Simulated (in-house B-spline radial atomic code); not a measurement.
A calculation on Lr+ (an excited or competing configuration): its settings, and results tabulated from the run. Method: Dirac-Hartree-Fock, average of the jj configuration, Fermi nucleus of rms radius 5.94651 fm. Calculated with an all-electron radial atomic-structure program (B-spline basis).

In the input, a minus or plus after the letter marks the j = l - 1/2 or j = l + 1/2 subshell.

Command:
```bash
python run_scf.py task.json out
```
Settings (nuclear radius in fm, mass in u):
```
Z                103
configuration    1s2 2s2 2p6 3s2 3p6 3d10 4s2 4p6 4d10 4f14 5s2 5p6 5d10 5f14 6s2 6p-1 6p+4 7s2 10g+1
hamiltonian      dirac
method           hf
spin_polarised   False
nucleus          fermi
rms_radius       5.94651
atomic_mass      266.11987
speed_of_light   137.035999084
```

Output (hartree, bohr):
```
 radial grid: 94 intervals, B-splines of order 8, outer radius 294.8 bohr

 iter        energy (Eh)    residual
    1      -37700.388461    2.81e+00
    2      -37703.719001    2.62e-01
    3      -37704.607863    7.93e-02
    4      -37704.627285    3.33e-02
    5      -37704.630229    6.38e-03
    6      -37704.630488    8.23e-04
    7      -37704.630500    1.71e-04
    8      -37704.630502    8.35e-05
    9      -37704.630502    6.56e-06
   10      -37704.630502    1.61e-06
   11      -37704.630502    3.44e-08

 total energy                    -37704.63050
 kinetic                           49578.0510
 electron-nucleus                -100458.6544
 electron-electron                 13175.9728

 first-order corrections (not in the total)
   Gaunt                            63.9653
   retardation                      -6.6288
   frequency dependence             -1.7354
   self-energy                      56.5694
   Uehling                         -17.0898
   Wichmann-Kroll                    1.0190
   recoil                            0.0412

 orbital      occ     eigenvalue          <r>       <r^2>       <1/r>     <1/r^2>     <1/r^3>       r_max    small
 1s1/2      2.000     -5667.0990    0.0114312 0.000187018     152.529     70366.1           -    0.006498  1.67e-01
 2s1/2      2.000     -1115.5883    0.0470276  0.00269803     39.6947     12533.7           -     0.04043  4.03e-02
 2p1/2      2.000     -1079.6193    0.0373889  0.00180531     39.7625     4225.23           -     0.02777  4.06e-02
 2p3/2      4.000      -828.3949    0.0492023  0.00295576     25.9991     933.123     53588.5     0.03821  3.25e-02
 3s1/2      2.000      -295.5113     0.123263   0.0175716     14.2066     3024.03           -       0.115  1.40e-02
 3p1/2      2.000      -278.9296     0.114999   0.0155914     14.1316     1071.32           -      0.1057  1.40e-02
 3p3/2      4.000      -218.8689     0.136015   0.0215622     10.4847     241.357       14023       0.126  1.17e-02
 3d3/2      4.000      -193.4237     0.116664    0.015988     10.3663     136.293     2511.45     0.09614  1.15e-02
 3d5/2      6.000      -182.2388      0.12264   0.0175408     9.72768      116.47      1796.5      0.1014  1.10e-02
 4s1/2      2.000       -82.4860     0.265489   0.0797388      6.0728     853.083           -       0.255  5.29e-03
 4p1/2      2.000       -74.6718      0.26221   0.0784362     5.96699     300.811           -      0.2501  5.20e-03
 4p3/2      4.000       -57.9797     0.300752     0.10283     4.75361     70.0516     3959.95      0.2876  4.34e-03
 4d3/2      4.000       -45.7775     0.293924   0.0995313      4.5748     38.3676      683.46      0.2743  4.10e-03
 4d5/2      6.000       -42.8539     0.304953    0.106907     4.34904     32.9066     474.097      0.2846  3.90e-03
 4f5/2      6.000       -26.7929     0.286567   0.0951375     4.10826     20.2871     123.928      0.2365  3.53e-03
 4f7/2      8.000       -25.9760     0.291791   0.0984801     4.02383     19.3655     114.135       0.241  3.45e-03
 5s1/2      2.000       -20.5986     0.540035    0.326149     2.73539      233.36           -      0.5174  1.83e-03
 5p1/2      2.000       -17.2349     0.555874    0.347249     2.61899     79.0066           -      0.5271  1.71e-03
 5p3/2      4.000       -12.8664     0.634804    0.452442     2.16596     18.6657     1004.58      0.5997  1.39e-03
 5d3/2      4.000        -7.9074     0.690051    0.540822     1.94628     9.23469     150.005      0.6315  1.17e-03
 5d5/2      6.000        -7.2540     0.718569    0.586477     1.85171     7.85375     101.276       0.655  1.09e-03
 5f5/2      6.000        -1.6216     0.941928     1.05781     1.39307     3.30897     16.0145      0.7529  6.53e-04
 5f7/2      8.000        -1.5270     0.972925     1.13182     1.34795     3.07615     14.1696      0.7704  6.17e-04
 6s1/2      2.000        -3.8154      1.17858     1.55351     1.15314     49.1689           -        1.08  4.61e-04
 6p1/2      1.000        -2.7551      1.28595     1.85938     1.04752     15.0678           -       1.158  3.91e-04
 6p3/2      4.000        -1.9337      1.54568     2.68879    0.836118     3.13247      153.96       1.366  2.63e-04
 7s1/2      2.000        -0.7873      2.97916      9.8797    0.422424     6.36971           -       2.669  6.97e-05
 10g9/2     1.000        -0.0200      69.8978     5497.79    0.020081  0.00090501 9.27061e-05       81.49  5.37e-07
```

Cost of the run: 8.7 s on 1 thread of Arm Neoverse V2, with other jobs on the host.

For the Dirac Hamiltonian the kinetic term is c α·p + (β - 1)c².
